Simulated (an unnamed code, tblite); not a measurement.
Forces on NbCp2(NCO)2 (C₁₂H₁₀N₂NbO₂) at its PBE-D4/def2-SVP geometry. Charge 0, multiplicity 2.

In the def2 sets Nb takes a core potential; there is no spin–orbit coupling. The xTB rows come from tblite. Single mean-field runs in def2-TZVP are fitted with def2-universal-jkfit.

GFN2-xTB (tblite), largest force 2.52 eV/Å:

```xyz
27
positions Å, forces eV/Å
Nb    0.045   -0.014    0.042    0.406   -0.100    0.386
C    -0.712   -0.660   -2.135    0.441   -0.046    0.300
C    -0.387   -1.859   -1.426    0.258    0.511   -0.055
C     1.034   -1.861   -1.227   -0.306    0.094    0.030
C     1.569   -0.681   -1.803   -0.264    0.224   -0.014
C     0.498    0.084   -2.348   -0.211   -0.417    0.346
H    -1.709   -0.385   -2.494    0.429   -0.286   -0.128
H    -1.082   -2.648   -1.117    0.318    0.197   -0.355
H     1.603   -2.620   -0.678   -0.141    0.080   -0.477
H     2.619   -0.372   -1.763   -0.324   -0.251   -0.266
H     0.589    1.051   -2.859   -0.016   -0.530   -0.004
C    -1.848    1.401   -0.394    0.275   -0.183    0.437
C    -0.854    2.193    0.260   -0.227   -0.551    0.107
C    -0.726    1.691    1.600   -0.009   -0.040   -0.338
C    -1.634    0.609    1.761   -0.041   -0.079   -0.344
C    -2.316    0.404    0.529    0.461    0.352   -0.101
H    -2.217    1.559   -1.413   -0.061    0.160    0.505
H    -0.307    3.042   -0.166   -0.409   -0.171    0.259
H    -0.019    2.050    2.355   -0.480    0.115   -0.133
H    -1.731   -0.014    2.657   -0.167    0.412   -0.222
H    -3.072   -0.365    0.329    0.145    0.494    0.155
N     0.356   -1.396    1.522    0.794   -1.461    1.890
C     0.695   -2.130    2.424   -0.033    0.174   -0.176
O     0.999   -2.873    3.308   -0.676    1.496   -1.827
N     1.831    0.828    0.585    2.164    0.812    0.969
C     2.874    1.260    1.022   -0.183   -0.120   -0.064
O     3.904    1.706    1.430   -2.140   -0.887   -0.881
```

PBE-D4/def2-TZVP (unnamed code), largest force 0.86 eV/Å:

```
Nb -0.050 0.007 -0.044
C -0.107 0.002 -0.067
C -0.053 -0.085 -0.001
C 0.093 -0.057 -0.004
C 0.063 -0.004 0.020
C 0.037 0.059 -0.078
H 0.321 -0.082 0.134
H 0.219 0.265 -0.091
H -0.190 0.255 -0.165
H -0.346 -0.088 0.005
H -0.033 -0.308 0.172
C -0.037 0.054 -0.073
C -0.016 0.066 -0.001
C -0.004 0.014 0.079
C 0.020 0.007 0.044
C -0.075 -0.032 0.016
H 0.137 -0.064 0.325
H -0.170 -0.284 0.130
H -0.220 -0.129 -0.257
H 0.044 0.194 -0.303
H 0.252 0.245 0.062
N 0.219 -0.535 0.631
C -0.186 0.351 -0.459
O -0.030 0.080 -0.090
N 0.737 0.321 0.289
C -0.500 -0.194 -0.230
O -0.125 -0.057 -0.044
```

PBE0-D4/def2-TZVP (unnamed code), largest force 2.23 eV/Å:

```
Nb -0.202 0.041 -0.191
C 0.191 -0.128 0.046
C 0.161 0.213 -0.104
C -0.090 0.194 -0.087
C -0.229 -0.054 0.095
C -0.038 -0.219 0.141
H 0.557 -0.144 0.232
H 0.380 0.460 -0.152
H -0.329 0.441 -0.290
H -0.602 -0.160 0.003
H -0.057 -0.535 0.299
C 0.105 0.053 0.236
C -0.210 -0.242 0.123
C -0.149 -0.131 -0.176
C 0.120 0.128 -0.220
C 0.216 0.166 0.028
H 0.235 -0.107 0.564
H -0.289 -0.497 0.224
H -0.383 -0.220 -0.442
H 0.074 0.340 -0.523
H 0.434 0.426 0.106
N 0.612 -1.364 1.658
C -0.236 0.371 -0.512
O -0.366 0.911 -1.076
N 1.926 0.807 0.795
C -0.559 -0.199 -0.283
O -1.273 -0.555 -0.495
```

Wall times with 27 atoms in the input: PBE-D4/def2-TZVP single point in the unnamed code, 12 s on one NVIDIA H100 GPU, with 2 threads; PBE0-D4/def2-TZVP single point in the unnamed code, 15 s on one NVIDIA H100 GPU, with 2 threads. They ran on 2 threads of AMD EPYC 7R13, plus one NVIDIA H100 GPU. Each time covers all that its run computed. The hosts and some GPUs were shared, so the times are rough. The unnamed code was a development build.
